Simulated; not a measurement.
Neutral uranium, configuration [Rn] 5f3 6d1 7s1.75 7p0.25 (fractional occupations, a model configuration).

All-electron calculation, Dirac Kohn-Sham, PBEsol, spin-unpolarised, spherical densities, finite nucleus; open shells are shared between the two j in proportion to 2j + 1; Fermi nuclear charge, rms radius 5.8571 fm. Program: a radial shooting solver on a logarithmic mesh with Libxc functionals.

Energy parts (eV):
| part | energy |
|---|---|
| total | -763495.64 |
| kinetic | 933441.67 |
| electron-nucleus | -1969017.42 |
| Hartree | 284908.06 |
| exchange-correlation | -12827.95 |

Orbitals (lengths in bohr, moments of r in powers of bohr; r(max) is where P^2 peaks):
orbital,occ.,eigenvalue (eV),<r^4>,r(max)
1s1/2,2,-115609.0,1.965e-07,0.008134
2s1/2,2,-21594.09,0.00002666,0.04859
2p1/2,2,-20847.08,0.00001521,0.03465
2p3/2,4,-17022.39,0.00002872,0.04358
3s1/2,2,-5451.155,0.0009482,0.1371
3p1/2,2,-5106.082,0.0008026,0.1268
3p3/2,4,-4224.989,0.001275,0.1446
3d3/2,4,-3669.253,0.0008074,0.1112
3d5/2,6,-3490.357,0.0009220,0.1159
4s1/2,2,-1388.544,0.01927,0.3052
4p1/2,2,-1232.100,0.01959,0.3010
4p3/2,4,-1002.313,0.02988,0.3355
4d3/2,4,-750.6412,0.03139,0.3232
4d5/2,6,-708.3561,0.03529,0.3332
4f5/2,6,-377.5630,0.03778,0.2833
4f7/2,8,-366.5474,0.03999,0.2877
5s1/2,2,-308.6221,0.3494,0.6345
5p1/2,2,-247.7098,0.4200,0.6526
5p3/2,4,-193.2649,0.6472,0.7247
5d3/2,4,-103.6327,1.110,0.7840
5d5/2,6,-95.5593,1.264,0.8078
6s1/2,2,-47.9156,8.486,1.352
6p1/2,2,-30.3063,13.97,1.476
6p3/2,4,-21.4099,24.64,1.671
7s1/2,1.75,-4.4888,520.0,3.471
5f5/2,1.28571,-4.0806,19.21,1.054
5f7/2,1.71429,-3.2490,23.99,1.075
6d3/2,0.4,-2.9465,263.0,2.335
6d5/2,0.6,-2.4414,351.9,2.463
7p1/2,0.0833333,-1.7798,1738,4.399
7p3/2,0.166667,-1.1734,3454,5.105

The highest occupied level is 7p3/2 at -1.173 eV. Summed over all electrons, <r^2> = 109.5 bohr^2, which gives a Langevin (diamagnetic) susceptibility term of -86.7 x 10^-6 cm^3/mol. The density falls to 0.001 e/bohr^3 at r = 5.40 bohr.

Time and hardware: the calculation behind this needed 0.21 s of wall time on one thread (processor not recorded).
